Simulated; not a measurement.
Neutral nobelium, 102 electrons, occupied as [Xe] 4f14 5d10 5f14 6s1 6p6 7s2 6d1 (not the ground configuration). Method: Dirac Kohn-Sham, PBE, spin-unpolarised, spherical densities, point nucleus; open shells fill j = l - 1/2 first; computed with a radial shooting solver on a logarithmic mesh with Libxc functionals.

Normalised radial functions P(r) = r R(r) (large component), r in bohr:

```
   r/bohr * 6s1/2, o 7s1/2, + 6d3/2 (the largest magnitude, 1.07, reaches the edge; | marks zero, & curves that meet)
 0.002579                             +o  *
 0.004236                             +o  *
 0.006956                             +o *
  0.01142                             &*
  0.01876                          * o+
   0.0308                       *   o |+
  0.05099                            *o +
  0.08372                             | o+    *
   0.1375                             &
   0.2258                   *     +o  |
   0.3708                             |+ o       *
   0.6088                             o  *  +
   0.9998  *                   o  +   |
    1.642             * +             |   o
    2.696               +           * |              o
    4.427                     +       *          o
    7.329                          +  *  o
    12.03                            +&
```

6s1/2: eigenvalue -67.672 eV, 5 radial nodes at r = 0.0125, 0.0532, 0.138, 0.300, 0.638 bohr, <r> = 1.20 bohr, 90 % of the charge inside 1.71 bohr. 7s1/2: eigenvalue -4.960 eV, 6 radial nodes at r = 0.0125, 0.0532, 0.137, 0.299, 0.622, 1.44 bohr, <r> = 3.54 bohr, 90 % of the charge inside 5.25 bohr. 6d3/2: eigenvalue -1.684 eV, 3 radial nodes at r = 0.131, 0.344, 0.855 bohr, <r> = 3.08 bohr, 90 % of the charge inside 5.14 bohr.

The calculation behind this took 0.2 s (wall time) on one thread (processor not recorded).
